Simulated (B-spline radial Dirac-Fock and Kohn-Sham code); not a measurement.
**Magnetic form factor of the 4f shell of Cf⁴⁴⁺**

System: californium as Cf⁴⁴⁺, [Kr] 4d10 4f8.

Input of the calculation (task.json; shells as n, l, electrons):

```json
{"items": [{
  "Z": 98,
  "q": 44,
  "cfg": [[1, 0, 2], [2, 0, 2], [2, 1, 6], [3, 0, 2], [3, 1, 6], [3, 2, 10], [4, 0, 2], [4, 1, 6], [4, 2, 10], [4, 3, 8]],
  "A": 251,
  "rrms": 5.8435,
  "do": ["scatter"],
  "s": [0.0, 0.05, 0.1, 0.15, 0.2, 0.25, 0.3, 0.35, 0.4, 0.45, 0.5, 0.6, 0.7, 0.8, 0.9, 1.0, 1.1, 1.2, 1.4, 1.6, 1.8, 2.0, 2.5, 3.0, 3.5, 4.0, 5.0, 6.0],
  "pz": [0, 0.1, 0.14, 0.2, 0.28, 0.4, 0.57, 0.8, 1.1, 1.6, 2.3, 3.2, 4.5, 6.4, 9.0, 13.0, 18.0, 26.0, 36.0, 51.0, 72.0],
  "hv_scatter": [2000, 10000, 20000, 30000, 50000, 100000, 200000, 1000000]
}]}
```

Launch: `python xray_run.py task.json out`

Method: Dirac-Fock densities. Computed with a radial B-spline solver. ⟨j_K⟩ is the integral of the 4f radial density with the spherical Bessel function j_K(4πsr), s = sin θ/λ.

Hund's rules give S = 3, L = 3, J = 6 for 4f8, so g = 1.500, and the dipole approximation is F = ⟨j0⟩ + C₂⟨j2⟩ with C₂ = (2 − g)/g = 0.333.

| s (Å⁻¹) | ⟨j0⟩ | ⟨j2⟩ | ⟨j4⟩ | ⟨j6⟩ | F (dipole) |
| --- | --- | --- | --- | --- | --- |
| 0 | 1.0000 | 0.0000 | 0.0000 | 0.0000 | 1.0000 |
| 0.05 | 0.9983 | 0.0007 | 0.0000 | 0.0000 | 0.9985 |
| 0.1 | 0.9932 | 0.0027 | 0.0000 | 0.0000 | 0.9941 |
| 0.15 | 0.9847 | 0.0061 | 0.0000 | 0.0000 | 0.9867 |
| 0.2 | 0.9730 | 0.0108 | 0.0000 | 0.0000 | 0.9765 |
| 0.25 | 0.9580 | 0.0166 | 0.0001 | 0.0000 | 0.9636 |
| 0.3 | 0.9401 | 0.0236 | 0.0002 | 0.0000 | 0.9480 |
| 0.35 | 0.9194 | 0.0317 | 0.0004 | 0.0000 | 0.9299 |
| 0.4 | 0.8960 | 0.0407 | 0.0007 | 0.0000 | 0.9095 |
| 0.45 | 0.8701 | 0.0505 | 0.0011 | 0.0000 | 0.8869 |
| 0.5 | 0.8420 | 0.0610 | 0.0016 | 0.0000 | 0.8624 |
| 0.6 | 0.7803 | 0.0835 | 0.0032 | 0.0001 | 0.8081 |
| 0.7 | 0.7129 | 0.1070 | 0.0056 | 0.0002 | 0.7485 |
| 0.8 | 0.6418 | 0.1306 | 0.0089 | 0.0004 | 0.6853 |
| 0.9 | 0.5691 | 0.1532 | 0.0133 | 0.0007 | 0.6202 |
| 1 | 0.4968 | 0.1738 | 0.0187 | 0.0013 | 0.5547 |
| 1.1 | 0.4265 | 0.1918 | 0.0252 | 0.0020 | 0.4904 |
| 1.2 | 0.3596 | 0.2067 | 0.0325 | 0.0031 | 0.4285 |
| 1.4 | 0.2400 | 0.2258 | 0.0492 | 0.0065 | 0.3153 |
| 1.6 | 0.1433 | 0.2306 | 0.0669 | 0.0114 | 0.2202 |

Radial moments of the shell: ⟨r²⟩ = 0.09296, ⟨r⁴⟩ = 0.01384, ⟨r⁶⟩ = 0.003031 in powers of bohr.
